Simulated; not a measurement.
Species: Rf V. Configuration: [Rn] 5f14 (the NIST ground configuration). Method: Dirac Kohn-Sham, PBE, spin-unpolarised, spherical densities, point nucleus; computed with a radial shooting solver on a logarithmic mesh with Libxc functionals.

Radial electron density D(r) = 4 pi r^2 rho(r):

```
   r/bohr * D(r) (the largest magnitude, 207, reaches the edge; | marks zero)
0.0008651 |          *
0.0009991 |            *
 0.001154 |              *
 0.001343 |                *
 0.001551 |                   *
 0.001792 |                      *
 0.002069 |                         *
 0.002409 |                             *
 0.002782 |                                *
 0.003213 |                                   *
  0.00371 |                                       *
 0.004319 |                                          *
 0.004988 |                                            *
 0.005761 |                                             *
 0.006653 |                                              *
 0.007746 |                                             *
 0.008945 |                                            *
  0.01033 |                                          *
  0.01193 |                                        *
  0.01378 |                                       *
  0.01604 |                                       *
  0.01853 |                                         *
  0.02139 |                                            *
  0.02471 |                                                *
  0.02876 |                                                    *
  0.03322 |                                                      *
  0.03836 |                                                      *
  0.04431 |                                                   *
  0.05158 |                                              *
  0.05957 |                                            *
  0.06879 |                                             *
  0.07945 |                                                 *
  0.09249 |                                                      *
   0.1068 |                                                     *
   0.1234 |                                                *
   0.1425 |                                         *
   0.1659 |                                    *
   0.1915 |                                     *
   0.2212 |                                        *
   0.2555 |                                        *
    0.295 |                                  *
   0.3435 |                        *
   0.3967 |                 *
   0.4581 |               *
   0.5291 |               *
   0.6159 |              *
   0.7113 |            *
   0.8215 |          *
   0.9487 |       *
    1.104 |     *
    1.276 |   *
    1.473 |  *
    1.701 | *
    1.981 |*
    2.287 *
    2.642 *
    3.051 *
    3.552 *
    4.102 *
    4.737 *
```

D(r) has 5 maxima, at r = 0.00676, 0.0349, 0.0994, 0.238, 0.542 bohr, and minima at 0.0150, 0.0615, 0.173, 0.488 bohr, inside which lie 2.16, 10.74, 30.31, 63.95 electrons.

Time and hardware: the calculation behind this took 0.21 s on one thread (processor not recorded).
